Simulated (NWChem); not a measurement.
|  | SMILES | formula | geometry optimised at |
|---|---|---|---|
| A | C1OC=C1F | C3H3FO | B3LYP/6-31G* (spherical d) |
| B | C=C(F)Br | C2H2BrF | PBE0/def2-SVP |
| C | [CH3][Be][GeH3] | CH6BeGe | PBE0/def2-SVP |
| D | [NH]=[Ti]([OH])[F] | TiNH2OF | PBE-D3(BJ)/def2-SVP |

**Question.** Rank by dipole moment, lowest first, as NWChem gives it at M06-L/6-31G*. Flexible species stand in one conformer each, which need not be the lowest.

**Answer.** A (0.52 D), B (1.04 D), C (1.36 D), D (2.40 D)
